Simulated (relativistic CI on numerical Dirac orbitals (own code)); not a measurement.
## Forbidden lines of No XXI

These numbers are calculated, not measured: Dirac-Coulomb-Breit CI, KLI orbitals optimised for each configuration, QED by a radiative potential, unscaled Slater integrals (own radial code, finite nucleus).

CI space (outside the closed core [Xe] 4f14): 5d¹⁰5f²6s², 5d¹⁰5f³6s, 5d¹⁰5f6s²6p, 5d¹⁰5f²6s6p, 5d¹⁰5f6s6p², 5d¹⁰5f²6s6d, 5d¹⁰5f6s²5g, 5d⁹5f³6s², 5d¹⁰5f6s²6d, 5d¹⁰6s²6p6d, 5d¹⁰5f³6d, 5d¹⁰5f²6s6f, 5d¹⁰6s²5g6p, 5d¹⁰5f²6p6d, 5d¹⁰5f³5g, 5d¹⁰5f6s²7s, 5d¹⁰5f6s²6f, 5d¹⁰5f²5g6p, 5d¹⁰5f6s6p6f, 5d¹⁰5f6s6d², 5d¹⁰5f6s²7p, 5d⁹5f²6s²6p, 5d¹⁰6s²6p², 5d¹⁰6s6p³, 5d¹⁰6s6p²6d, 5d¹⁰6s²6d², 5d¹⁰6s6p6d², 5d¹⁰6s6d³, 5d¹⁰5f6s6p6d, 5d¹⁰5f6p²6d, 5d¹⁰5f6p6d², 5d¹⁰6s5g6p6d, 5d¹⁰6s²5g², 5d¹⁰6s5g²6p, 5d¹⁰6s5g²6d, 5d¹⁰5f6s5g6p, 5d¹⁰6s5g6p², 5d¹⁰5f5g6p², 5d¹⁰5f5g6p6d, 5d¹⁰6s²6f², 5d¹⁰6s6p6f², 5d¹⁰6s6d6f², 5d¹⁰6s²6p6f, 5d¹⁰6s6p²6f, 5d¹⁰6s6p6d6f. Double excitations out of closed p, d and f shells are left out; levels of such configurations are missing from the list, as are those of other unlisted configurations, and high levels can miss mixing partners. Some configurations lack a partner that the ground configuration has and come out too high, among them 5d¹⁰5f²6s6f, 5d⁹5f²6s²6p.

| λ vac (nm) | Lower | Upper | Type | A (s⁻¹) | gf | Branching (%) |
| --- | --- | --- | --- | --- | --- | --- |
| 23.242 | 5d¹⁰5f³6s ³L°8 [53] | 5d¹⁰5f²6s6p ³K°8 [222] | E2 | 2.98e+04 | 4.10e-06 | 6.1 |
| 23.295 | 5d¹⁰5f³6s ⁵I°7 [26] | 5d¹⁰5f²6s6p ⁵I°8 [187] | E2 | 8.73e+03 | 1.21e-06 | 2.2 |
| 23.944 | 5d¹⁰5f³6s ⁵I°8 [32] | 5d¹⁰5f²6s6p ⁵I°8 [187] | E2 | 6.29e+04 | 9.19e-06 | 15.6 |
| 24.567 | 5d¹⁰5f³6s ³L°9 [72] | 5d¹⁰5f²6s6p ³K°8 [222] | E2 | 1.15e+05 | 1.78e-05 | 23.5 |
| 25.497 | 5d¹⁰5f³6s ³L°8 [53] | 5d¹⁰5f²6s6p ⁵I°8 [187] | E2 | 9.84e+03 | 1.63e-06 | 2.4 |
| 30.660 | 5d¹⁰5f²6s6p ³I°7 [123] | 5d¹⁰5f²6s6p ³K°8 [222] | M1 | 1.76e+04 | 4.21e-06 | 3.6 |
| 31.266 | 5d¹⁰5f²6s6p ³K°6 [127] | 5d¹⁰5f²6s6p ³K°8 [222] | E2 | 1.40e+04 | 3.50e-06 | 2.9 |
| 32.085 | 5d¹⁰5f²6s6p ⁵I°6 [108] | 5d¹⁰5f²6s6p ⁵I°8 [187] | E2 | 1.46e+04 | 3.84e-06 | 3.6 |
| 32.642 | 5d¹⁰5f²6s6p ³H°6 [133] | 5d¹⁰5f²6s6p ³K°8 [222] | E2 | 3.60e+04 | 9.78e-06 | 7.3 |
| 33.738 | 5d¹⁰5f²6s6p ⁵G°6 [116] | 5d¹⁰5f²6s6p ⁵I°8 [187] | E2 | 3.43e+04 | 9.94e-06 | 8.5 |
| 33.960 | 5d¹⁰5f²6s6p ³I°7 [138] | 5d¹⁰5f²6s6p ³K°8 [222] | E2 | 2.62e+04 | 7.69e-06 | 5.3 |
| 33.960 | 5d¹⁰5f²6s6p ³I°7 [138] | 5d¹⁰5f²6s6p ³K°8 [222] | M1 | 2.06e+05 | 6.05e-05 | 41.8 |
| 34.709 | 5d¹⁰5f²6s6p ³I°7 [123] | 5d¹⁰5f²6s6p ⁵I°8 [187] | E2 | 2.24e+04 | 6.87e-06 | 5.6 |
| 34.709 | 5d¹⁰5f²6s6p ³I°7 [123] | 5d¹⁰5f²6s6p ⁵I°8 [187] | M1 | 2.05e+05 | 6.28e-05 | 50.8 |
| 34.873 | 5d¹⁰5f²6s6p ³H°6 [143] | 5d¹⁰5f²6s6p ³K°8 [222] | E2 | 1.63e+04 | 5.05e-06 | 3.3 |
| 35.487 | 5d¹⁰5f²6s6p ³K°6 [127] | 5d¹⁰5f²6s6p ⁵I°8 [187] | E2 | 1.07e+04 | 3.44e-06 | 2.7 |
| 38.998 | 5d¹⁰5f²6s6p ³I°7 [138] | 5d¹⁰5f²6s6p ⁵I°8 [187] | M1 | 1.38e+04 | 5.34e-06 | 3.4 |
| 74.046 | 5d¹⁰5f²6s² ³H4 [1] | 5d¹⁰5f6s²6p ³F2 [17] | E2 | 6.00e+02 | 2.47e-07 | 60.7 |
| 74.232 | 5d¹⁰5f6s²6p ³F2 [17] | 5d¹⁰6s²6p² ³P0 [102] | E2 | 2.47e+03 | 2.04e-07 | 8.2 |
| 74.523 | 5d¹⁰5f²6s² ³H5 [3] | 5d¹⁰5f6s²6p ³G4 [24] | E2 | 3.79e+02 | 2.84e-07 | 21.1 |
| 76.839 | 5d¹⁰5f²6s² ³H5 [3] | 5d¹⁰5f6s²6p ³D3 [22] | E2 | 2.01e+02 | 1.25e-07 | 19.9 |
| 78.287 | 5d¹⁰5f²6s² ¹G4 [4] | 5d¹⁰5f6s²6p ³G4 [24] | E2 | 1.21e+02 | 1.00e-07 | 6.7 |
| 80.846 | 5d¹⁰5f²6s² ¹G4 [4] | 5d¹⁰5f6s²6p ³D3 [22] | E2 | 1.89e+02 | 1.30e-07 | 18.7 |
| 81.036 | 5d¹⁰5f²6s² ³F2 [2] | 5d¹⁰5f6s²6p ³F2 [17] | E2 | 3.45e+02 | 1.70e-07 | 34.9 |
| 81.320 | 5d¹⁰5f²6s² ³F3 [5] | 5d¹⁰5f6s²6p ³D3 [22] | E2 | 1.85e+02 | 1.29e-07 | 18.3 |
| 82.111 | 5d¹⁰5f²6s² ³H4 [1] | 5d¹⁰5f6s²6p ³G3 [13] | E2 | 4.44e+02 | 3.14e-07 | 81.8 |
| 87.486 | 5d¹⁰5f²6s² ³H6 [7] | 5d¹⁰5f6s²6p ³G4 [24] | E2 | 1.79e+02 | 1.85e-07 | 10.0 |
| 159.10 | 5d¹⁰5f²6s² ³P1 [9] | 5d¹⁰5f²6s² ¹S0 [15] | M1 | 2.21e+03 | 8.40e-07 | 98.4 |
| 193.67 | 5d¹⁰5f²6s² ³F3 [5] | 5d¹⁰5f²6s² ³P2 [12] | M1 | 2.19e+02 | 6.16e-07 | 29.1 |
| 205.63 | 5d¹⁰5f³6s ⁵I°8 [32] | 5d¹⁰5f³6s ³L°9 [72] | M1 | 1.19e+02 | 1.43e-06 | 50.9 |
| 209.18 | 5d¹⁰5f³6s ³K°7 [42] | 5d¹⁰5f³6s ¹L°8 [82] | M1 | 3.71e+02 | 4.13e-06 | 69.5 |
| 223.90 | 5d¹⁰5f²6s² ³H5 [3] | 5d¹⁰5f²6s² ¹I6 [11] | M1 | 4.70e+02 | 4.59e-06 | 84.5 |
| 234.37 | 5d¹⁰5f²6s² ³F2 [2] | 5d¹⁰5f²6s² ³P2 [8] | M1 | 3.53e+02 | 1.45e-06 | 89.0 |
| 246.46 | 5d¹⁰5f6s²6p ³G3 [13] | 5d¹⁰5f6s²6p ³G4 [24] | M1 | 7.86e+02 | 6.44e-06 | 43.7 |
| 269.72 | 5d¹⁰5f³6s ⁵I°7 [26] | 5d¹⁰5f³6s ³L°8 [53] | M1 | 2.21e+02 | 4.10e-06 | 51.7 |
| 288.81 | 5d¹⁰5f²6s² ³H4 [1] | 5d¹⁰5f²6s² ¹G4 [4] | M1 | 1.76e+02 | 1.98e-06 | 99.3 |
| 293.09 | 5d¹⁰5f³6s ¹K°7 [45] | 5d¹⁰5f³6s ³L°8 [73] | M1 | 3.18e+02 | 6.96e-06 | 51.0 |
| 306.15 | 5d¹⁰5f²6s² ³P2 [8] | 5d¹⁰5f²6s² ³P2 [12] | M1 | 4.21e+02 | 2.96e-06 | 56.1 |
| 316.99 | 5d¹⁰5f²6s² ¹G4 [4] | 5d¹⁰5f²6s² ³F4 [10] | M1 | 2.99e+02 | 4.05e-06 | 42.9 |
| 324.41 | 5d¹⁰5f²6s² ³F3 [5] | 5d¹⁰5f²6s² ³F4 [10] | M1 | 3.45e+02 | 4.89e-06 | 49.4 |
| 354.93 | 5d¹⁰5f²6s² ³H4 [1] | 5d¹⁰5f²6s² ³H5 [3] | M1 | 4.90e+02 | 1.02e-05 | 100.0 |
| 393.26 | 5d¹⁰5f³6s ⁵I°8 [32] | 5d¹⁰5f³6s ³L°8 [53] | M1 | 1.78e+02 | 7.03e-06 | 41.7 |
| 403.57 | 5d¹⁰5f²6s² ³H6 [7] | 5d¹⁰5f²6s² ¹I6 [11] | M1 | 8.62e+01 | 2.74e-06 | 15.5 |
| 421.98 | 5d¹⁰5f²6s² ³F2 [2] | 5d¹⁰5f²6s² ³F3 [5] | M1 | 2.66e+02 | 4.96e-06 | 93.7 |
| 502.94 | 5d¹⁰5f²6s² ³H5 [3] | 5d¹⁰5f²6s² ³H6 [7] | M1 | 1.35e+02 | 6.65e-06 | 100.0 |

Terms are leading LS components. Brackets give the number of a level in order of energy, since labels repeat. The list gives strong lines, with weight on those to low levels, among the lowest 400 of 9781 levels, so that lines to higher ones, which can be the strongest, are missing. Levels whose partners in the same complex of configurations lie outside the list can be far off, and so can their lines. Rates are taken at the computed energies, electric ones in the length gauge.

At this charge transitions that keep the count of f electrons are usually good to a few per cent. Terms inside the open d or f shell come out 10 to 20 % too wide with unscaled integrals. Levels that differ in their count of f electrons can be misplaced by several ten thousand cm⁻¹, since the correlation energy of f electrons is missing or only estimated; rates across such gaps can be off by orders of magnitude.

LS names give the leading component of a level, which can be under half, so a name can repeat, a term be missing and a line seem to break the LS rules.

The run behind this took 20 s (wall time) on one thread of Intel Xeon Platinum 8259CL (Skylake/Cascade Lake). The host was shared with other jobs, which can slow a run.
